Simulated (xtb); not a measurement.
xtb input (GFN2-xTB):

```bash
xtb mol.xyz --gfn 2 --ohess tight --chrg 0 --uhf 1
```
mol.xyz:
```
4

C     -0.31771378     0.24415950     0.00212399
Br     1.57923047     0.45413589    -0.06165826
H     -0.58845592    -0.18580451     0.91830801
H     -0.60208373    -0.44174494    -0.85804577
```

End of the output:

```
   ------------------------------------------------------------------------
Note: The following floating-point exceptions are signalling: IEEE_DENORMAL
normal termination of xtb
       1    138.56    -0.84186 ( 98.33%)    -0.75341 (  1.67%)    -0.84038
   ------------------------------------------------------------------------

   temp. (K)  partition function   enthalpy   heat capacity  entropy
                                   cal/mol     cal/K/mol   cal/K/mol   J/K/mol
 298.15  VIB   2.14                  518.826      3.295      3.250
         ROT  0.457E+04              888.752      2.981     19.728
         INT  0.980E+04             1407.579      6.276     22.979
         TR   0.881E+27             1481.254      4.968     39.513
         TOT                        2888.8325    11.2439    62.4923   261.4676

       T/K    H(0)-H(T)+PV         H(T)/Eh          T*S/Eh         G(T)/Eh
   ------------------------------------------------------------------------
    298.15    0.460365E-02    0.261092E-01    0.296921E-01   -0.358284E-02
   ------------------------------------------------------------------------

         :::::::::::::::::::::::::::::::::::::::::::::::::::::
         ::                  THERMODYNAMIC                  ::
         :::::::::::::::::::::::::::::::::::::::::::::::::::::
         :: total free energy          -7.156687702830 Eh   ::
         ::.................................................::
         :: total energy               -7.153104862494 Eh   ::
         :: zero point energy           0.021505600188 Eh   ::
         :: G(RRHO) w/o ZPVE           -0.025088440523 Eh   ::
         :: G(RRHO) contrib.           -0.003582840335 Eh   ::
         :::::::::::::::::::::::::::::::::::::::::::::::::::::

optimized geometry written to: xtbopt.xyz

           -------------------------------------------------
          | TOTAL ENERGY               -7.153104862494 Eh   |
          | TOTAL ENTHALPY             -7.126995614621 Eh   |
          | TOTAL FREE ENERGY          -7.156687702830 Eh   |
          | GRADIENT NORM               0.000077213031 Eh/α |
          | HOMO-LUMO GAP               4.140255742381 eV   |
           -------------------------------------------------

------------------------------------------------------------------------
------------------------------------------------------------------------
 total:
 SCF:
 ANC optimizer:
 analytical hessian:
```
